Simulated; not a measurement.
C₁₀H₈CrO₃S⁻, that is Cr(C6H5SMe)(CO)3 with one electron more. Charge -1, multiplicity 2. Geometry PBE-D4/def2-SVP, that of the neutral singlet; atoms count from 1.

Cartesian coordinates in Å:
```
Cr -0.283 -0.194 0.992
C 0.792 0.599 -0.817
S 2.002 -0.105 -1.896
C 1.034 -1.260 -2.908
C 1.293 1.239 0.362
C 0.391 1.872 1.261
C -1.007 1.899 1.000
C -1.500 1.213 -0.143
C -0.615 0.581 -1.065
H 1.776 -1.789 -3.536
H 0.320 -0.738 -3.574
H 0.513 -2.001 -2.271
H 2.367 1.197 0.589
H 0.785 2.327 2.181
H -1.699 2.366 1.713
H -2.583 1.160 -0.324
H -1.026 0.056 -1.935
C -1.831 -1.118 1.286
O -2.828 -1.700 1.469
C 0.123 -0.439 2.758
O 0.383 -0.585 3.888
C 0.536 -1.785 0.620
O 1.058 -2.797 0.351
```

Single mean-field runs in def2-TZVP are fitted with def2-universal-jkfit. The highest occupied level of the charge -1 doublet lies above zero (up to 1.61 eV). Energy differences disagree on whether the electron is bound (positive means bound): -0.17 eV (vertical, against the charge 0 singlet, at PBE0-D4/def2-TZVP), but 0.10 eV at LDA (SPW92)/def2-TZVP.

(1) Estimate the Mulliken populations from the PBE0/def2-TZVP orbitals of the program.

(2) Where does the spin sit?

(3) And the Mayer bond orders between heavy atoms (over 0.3)?

Results:

(1) 
```csv
atom,charge (e),spin (α − β),d electrons
Cr1,0.11,-0.12,5.09
C2,0.18,0.32,–
S3,-0.17,0.05,–
C4,-0.39,0.00,–
C5,-0.22,-0.03,–
C6,-0.15,0.18,–
C7,-0.21,0.29,–
C8,-0.08,-0.04,–
C9,-0.30,0.20,–
H10,0.12,0.00,–
H11,0.12,0.00,–
H12,0.16,0.01,–
H13,0.10,0.01,–
H14,0.08,-0.01,–
H15,0.09,-0.02,–
H16,0.09,0.00,–
H17,0.10,-0.01,–
C18,0.04,0.08,–
O19,-0.25,0.03,–
C20,0.06,0.03,–
O21,-0.25,0.01,–
C22,0.02,0.03,–
O23,-0.23,0.00,–
```
Mulliken values depend strongly on the basis.

(2) Summed by element: Cr -0.12, C 1.06, S 0.05, H -0.03, O 0.04, of 1 unpaired in all. Largest on single atoms: C2 0.32, C7 0.29, C9 0.20.

(3) Cr1–C5 0.35 (2.22 Å); Cr1–C6 0.32 (2.19 Å); Cr1–C7 0.31 (2.21 Å); Cr1–C8 0.34 (2.18 Å); Cr1–C9 0.33 (2.22 Å); Cr1–C18 1.25 (1.83 Å); Cr1–C20 1.21 (1.83 Å); Cr1–C22 1.19 (1.83 Å); C2–S3 1.06 (1.77 Å); C2–C5 1.14 (1.43 Å); C2–C9 0.97 (1.43 Å); S3–C4 1.07 (1.82 Å); C5–C6 1.34 (1.42 Å); C6–C7 1.08 (1.42 Å); C7–C8 1.21 (1.42 Å); C8–C9 1.34 (1.42 Å); C18–O19 2.03 (1.17 Å); C20–O21 2.05 (1.17 Å); C22–O23 2.06 (1.17 Å).
